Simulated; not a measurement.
Family: H-ended zinc-blende III-V and SiC nanodots of 26 atoms. All species are isolated molecules in the gas phase. Each species was relaxed from one start; no search for lower structures was made at this level. In the def2 sets, heavy atoms carry core potentials.

The numbers are results of an electronic-structure code with PBE-D3(BJ)/def2-SVP, not measurements. All candidates: neutral, multiplicity 1.

```
Quantity                                  Value
--------------------------------------  -------
HOMO–LUMO gap                           4.45 eV
dipole moment                           11.35 D
vertical ionisation energy (Delta-SCF)  7.60 eV
```

Problem. Name which member has these values.
(A) Al13N13H30 nanodot
(B) Ga13N13H30 nanodot
(C) In13P13H30 nanodot
(D) Al13As13H30 nanodot

Solution. A, Al13N13H30 nanodot. The others give Al13As13H30 nanodot: 3.73 eV, 9.45 D, 7.49 eV; Ga13N13H30 nanodot: 4.43 eV, 10.67 D, 7.48 eV; In13P13H30 nanodot: 3.28 eV, 8.36 D, 7.07 eV
